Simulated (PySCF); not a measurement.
Molecule: 2-fluorophenol (SMILES c1(O)ccccc1F).

Geometry:
```
atom   x (Å)   y (Å)   z (Å)
  O1   2.335  -0.040  -0.430
  C2   1.016  -0.261  -0.288
  C3   0.421  -1.403  -0.822
  C4  -0.949  -1.615  -0.671
  C5  -1.741  -0.694   0.013
  C6  -1.157   0.453   0.554
  C7   0.203   0.649   0.397
  F8   0.809   1.739   0.901
  H9   2.548   0.795   0.005
 H10   1.054  -2.115  -1.355
 H11  -1.401  -2.515  -1.095
 H12  -2.813  -0.863   0.129
 H13  -1.740   1.200   1.097
```

Geometry PBE0-D3(BJ)/def2-SVP throughout; GIAO in PySCF 2.14.0 with density-fitted response routines, gas phase, one conformer, non-relativistic; equivalent atoms averaged; basis pcSseg-1.

**Question.** How do the shifts δ (against H2O, TMS, CFCl3 at the same level) depend on the functional? (a selection of nuclei; ppm; last column core-seconds on shared hosts with different chips, so compare them loosely; the GGAs took longer than the global hybrids here, which isn't the general rule, and the cause wasn't traced)

**Answer.** 
```
functional           kind     O1     C7     C2     C4     C5     C6     C3      F8   H12  core-s
        HF   Hartree–Fock   67.6  153.8  151.9  134.8  125.6  124.1  123.3  -136.2  7.04     8.5
       LDA            LDA  117.6  162.1  153.6  132.6  126.3  121.5  123.4  -178.3  6.81      20
       PBE            GGA  111.4  156.5  148.6  127.2  121.2  116.6  117.9  -171.0  6.71      25
       KT2            GGA  102.2  149.5  141.9  119.4  113.8  109.5  110.4  -182.8  6.54      26
       KT3            GGA  101.8  147.2  139.7  118.0  112.6  108.2  109.1  -171.2  6.55      26
     B97-D            GGA  104.4  152.6  145.0  123.5  117.6  113.2  114.4  -167.7  6.63      24
     B3LYP  global hybrid  101.9  158.6  152.2  131.0  124.3  120.1  121.2  -161.8  6.75      16
      PBE0  global hybrid   98.2  156.8  150.6  130.5  123.9  119.9  120.9  -158.5  6.88      16
  mPW1PW91  global hybrid   97.6  156.8  150.7  130.6  124.0  120.0  121.0  -158.4  6.87      18
```

**Question.** Which nucleus among those listed moves most, in ppm?

**Answer.** O1 (phenol-type oxygen): from 67.6 ppm with HF to 117.6 ppm with LDA. The smallest spread is 0.51 ppm, at H12. Proton shifts span only some 12 ppm, so a few tenths of a ppm matter as much there as several ppm in carbon.
